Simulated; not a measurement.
Reactions of BrCl2Ga, SMILES `[Cl][Ga]([Cl])[Br]`.

Program: an electronic-structure code. Geometries: PBE0-D4/def2-TZVP. ΔE: electronic, gas phase. CBS: MP2 limit from def2 TZ/QZ plus the TZ coupled-cluster correction, frozen cores. This one scheme is used for every species. Functionals use def2-TZVPP. For Br, Ga, Ge, Sc outer-core shells are correlated without core-valence functions, which leaves a few kJ/mol of doubt a bond. Scalar relativity is left out up to krypton. Each species was taken in one conformer, which may not be the lowest.

| reaction | B2PLYP (kJ/mol) |
| --- | --- |
| `[Cl][Ga]([Cl])[Br]` + `C[S][Ge][NH2]` → `C[S][Ga]([Cl])[Cl]` + `[NH2][Ge][Br]` | -14 |
| `[Cl][Ga]([Cl])[Br]` + `[SiH3]C1B[SiH2]1` → `[SiH3][Ga]([Cl])[Cl]` + `BrC1B[SiH2]1` | 160 |
| `[Cl][Ga]([Cl])[Br]` + `CC(C)=CBr` → `[Cl][Ga]([Br])[Br]` + `CC(C)=CCl` | -6 |
| `[Cl][Ga]([Cl])[Br]` + `[F][Sc]([Cl])[O][SiH3]` → `[F][Ga]([Cl])[Br]` + `[SiH3][O][Sc]([Cl])[Cl]` | 42 |
| `[Cl][Ga]([Cl])[Br]` + CH₃SH → `C[S][Ga]([Cl])[Cl]` + HBr | 32 |
| `[Cl][Ga]([Cl])[Br]` + `C=C[Si](O)(Cl)OC` → `C=[CH][Ga]([Cl])[Cl]` + `CO[Si](O)(Cl)Br` | 29 |

**Question.** Give the CCSD(T)/CBS values in the same order. (Estimate.)

**Answer.** The calculation gave: -14, 166, -6, 41, 27, 22 kJ/mol.

Largest T1 diagnostic: 0.015, for `[F][Sc]([Cl])[O][SiH3]`.

Wall times of runs on species here: PBE0-D4/def2-TZVP vibrational analysis (14 runs), 3.5 s to 7.5 min each. They ran on 2 to 4 threads of various AMD EPYC, Arm Neoverse and Intel Xeon processors (where recorded), plus one NVIDIA H100 GPU for 3 of the runs. Some shared hosts and GPUs; development build.
